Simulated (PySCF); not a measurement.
What settings do to a single point of [Th(S2)]2+

The sound run of [Th(S2)]2+ (singlet) uses PySCF 2.14.0, RKS PBE, Th Stuttgart RSC 1997 with ECP60, S def2-SVP; non-relativistic Hamiltonian with scalar-relativistic core potentials where named; density fitting; no spin-orbit coupling, grid (50, 194), threshold 1e-8 Eh and 55 cycles, at the relaxed geometry:

```xyz
3

Th    0.0000    0.0000   -0.3457
S     1.0862    0.0000    1.8751
S    -1.0862    0.0000    1.8751
```

There Th1 has a Mulliken charge of 1.50 e and the dipole about the centre of mass is 4.12 D. Each run below changes one thing and starts from free metal ions and neutral atoms unless it says otherwise; with 55 cycles, smearing, a level shift and second-order steps follow where DIIS fails, and their cycles count. Energy shifts count from the sound run. On f atoms grids over 110 angular points are at least (60, 302).

| change | outcome | cycles | energy shift (eV) | largest force component (eV/Å) | charge on Th1 (e) | dipole about the centre of mass (D) |
| --- | --- | --- | --- | --- | --- | --- |
| start from a density of up to 30 smeared cycles (not counted) | converged | 11 | 0.0000 | 0.01 | 1.50 | 4.12 |
| S2 put 0.8 Å from Th1, limit 70 cycles | converged | 18 | 484.63 | 1891.38 | 1.51 | 2.89 |
| spin (2S) set to 1, limit 67 cycles | refused | – | – | – | – | – |
| all coordinates × 1.05 | converged | 11 | 0.26 | 2.84 | 1.55 | 4.60 |

(1) How does the run with this change end: threshold 0.0001?

Unsound on purpose, so not properties of the compound: S2 put 0.8 Å from Th1, limit 70 cycles.

Forces carry noise of the integration grid, about 0.01 to 0.03 eV/Å.

Results:

(1) outcome converged, cycles 7, energy shift (eV) 0.0084, largest force component (eV/Å) 0.14, charge on Th1 (e) 1.46, dipole about the centre of mass (D) 3.73.

Run times: 6 of the runs behind this (PySCF; inputs of 3 atoms) took 5.2 to 35 s of wall time each (median 8 s), on 2 threads of Arm Neoverse V2. The hosts were shared with other jobs.
